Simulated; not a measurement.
C10H14Br2O4Zr⁻, relaxed as a doublet with UKS PBE-D4/def2-SVP, starting from the PBE-D4/def2-SVP geometry of the neutral singlet. Force threshold 0.03 eV/Å.

In the def2 sets Zr takes a core potential; there is no spin–orbit coupling. The highest occupied level of the relaxed charge -1 doublet lies above zero (up to 0.43 eV). By energy differences its removal costs 1.29 eV (each at its own geometry, to the charge 0 singlet, at PBE0-D4/def2-TZVP). The relaxation made no stability test and no search for a lower SCF solution. No other spin state of charge -1 was run. The name describes the singlet; other states may take another shape.

Start:

```xyz
31

Zr   -1.1448   -1.3061    0.4387
Br   -1.9033   -3.3252   -0.9384
Br   -2.4552   -1.6467    2.6101
O    -0.0337   -0.5629   -1.2780
C    -0.2465    0.3188   -2.1823
C     0.8325    0.4772   -3.2208
C    -1.4262    1.1024   -2.2436
C    -2.4934    0.9517   -1.3416
C    -3.7485    1.7686   -1.4629
O    -2.4707    0.1038   -0.3657
H     0.6410    1.3141   -3.9166
H     1.8098    0.6218   -2.7177
H     0.9122   -0.4663   -3.8005
H    -1.5242    1.8390   -3.0513
H    -3.7218    2.4700   -2.3160
H    -3.9102    2.3326   -0.5213
H    -4.6158    1.0850   -1.5707
O     0.6639   -2.1651    1.0580
C     1.7638   -1.7841    1.6210
C     2.7930   -2.8588    1.8288
C     1.9911   -0.4579    2.0266
C     1.0257    0.5701    1.8830
C     1.3005    1.9563    2.4035
O    -0.1179    0.3899    1.3351
H     3.7085   -2.4850    2.3212
H     2.3484   -3.6721    2.4387
H     3.0539   -3.3096    0.8492
H     2.9484   -0.2142    2.5050
H     2.3355    2.0812    2.7701
H     0.5936    2.1737    3.2316
H     1.0905    2.6979    1.6067
```

| step | energy (eV) | largest force component (eV/Å) | SCF passes |
| --- | --- | --- | --- |
| 1 | -160098.2009 | 1.327 | 30 |
| 2 | -160098.3130 | 0.485 | 28 |
| 3 | -160098.3275 | 0.257 | 24 |
| 4 | -160098.3359 | 0.134 | 25 |
| 5 | -160098.3380 | 0.061 | 24 |
| 6 | -160098.3402 | 0.081 | 24 |
| 7 | -160098.3424 | 0.056 | 23 |
| 8 | -160098.3432 | 0.044 | 23 |
| 9 | -160098.3445 | 0.068 | 23 |
| 10 | -160098.3450 | 0.045 | 23 |
| 11 | -160098.3453 | 0.029 | 23 |

Force components are those of the run's own axes.

End:

```
atom   x (Å)   y (Å)   z (Å)
 Zr1  -1.019  -1.162   0.391
 Br2  -1.908  -3.256  -0.964
 Br3  -2.382  -1.639   2.609
  O4  -0.017  -0.425  -1.334
  C5  -0.311   0.403  -2.292
  C6   0.767   0.621  -3.324
  C7  -1.547   1.089  -2.360
  C8  -2.567   0.952  -1.401
  C9  -3.880   1.682  -1.533
 O10  -2.464   0.172  -0.357
 H11   0.466   1.348  -4.104
 H12   1.698   0.983  -2.833
 H13   1.027  -0.344  -3.813
 H14  -1.718   1.771  -3.206
 H15  -3.916   2.332  -2.429
 H16  -4.064   2.299  -0.627
 H17  -4.713   0.947  -1.584
 O18   0.724  -2.158   1.025
 C19   1.796  -1.832   1.696
 C20   2.759  -2.961   1.962
 C21   2.038  -0.530   2.172
 C22   1.150   0.555   1.970
 C23   1.479   1.942   2.463
 O24   0.025   0.434   1.331
 H25   3.652  -2.634   2.529
 H26   2.243  -3.766   2.531
 H27   3.083  -3.418   1.002
 H28   2.969  -0.344   2.727
 H29   2.455   1.985   2.985
 H30   0.684   2.297   3.156
 H31   1.492   2.656   1.610
```

By distances, no bond broke or formed. The bond that changes most is Zr1–Br2, from 2.56 to 2.65 Å (atoms count from 1).

No frequencies were taken in this run, so the end may be a saddle point.

Run time 69 s (2 threads of AMD EPYC 7R13 on a shared host and a share (18 GiB) of an NVIDIA H100 80GB HBM3), peak host memory 1 GiB.
